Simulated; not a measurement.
Reactions of `FB[SiH2]S`.

Calculated with an electronic-structure code (gas phase, PBE0-D4/def2-TZVP geometries, no zero-point term in ΔE). CBS: MP2 limit from def2 TZ/QZ plus the TZ coupled-cluster correction, frozen cores. This one scheme is used for every species, atoms too. Functionals use def2-TZVPP. Open shells (•) are unrestricted, without spin–orbit coupling. Spin–orbit coupling would lower the free atoms: a little for B, F, S, Si. For Ge outer-core shells are correlated without core-valence functions, so the limit isn't a true one: a few kJ/mol of doubt a bond, and 10 to 20 or more in all where bonds break to atoms. Scalar relativity is left out up to krypton. One conformer a species, not always the lowest.

```
                                                        reaction  CCSD(T)/CBS(def2) (kJ/mol)
                         `FB[SiH2]S` → B• + F• + 4 H• + S• + Si•                        2636
                           `FB[SiH2]S` + NH₃ → `N[SiH2]S` + `BF`                         -80
                       `FB[SiH2]S` + `OCO` → `OCO[SiH2]S` + `BF`                           ?
`FB[SiH2]S` + `[NH2][GeH2][OH]` → `[NH2][GeH2][O]BF` + `[SiH3]S`                        -194
                          `FB[SiH2]S` + HCl → `S[SiH2]BCl` + H–F                          33
                        `FB[SiH2]S` + CH₃SH → `CS[SiH2]S` + `BF`                           ?
```

Question: Fill in the missing values. (Estimate.)

Answer: The calculation gave: `FB[SiH2]S` + `OCO` → `OCO[SiH2]S` + `BF`: -126.7 kJ/mol; `FB[SiH2]S` + CH₃SH → `CS[SiH2]S` + `BF`: -95.7 kJ/mol.

Largest T1 diagnostic: 0.014, for B•.

Wall-clock times of runs on species here (2 to 11 atoms): PBE0-D4/def2-TZVPP single point (14 runs), 0.15 to 4.4 s each; PBE0-D4/def2-TZVP relaxation (14 runs), 0.65 s to 2.3 min each; CCSD(T)/def2-TZVPP single point (14 runs), 0.25 s to 4.8 min each; PBE0-D4/def2-TZVP vibrational analysis (12 runs), 1.2 s to 2.7 min each. They ran on 2 to 4 threads of various AMD EPYC, Arm Neoverse and Intel Xeon processors (where recorded). Some hosts were shared with other jobs. The program was a development build.
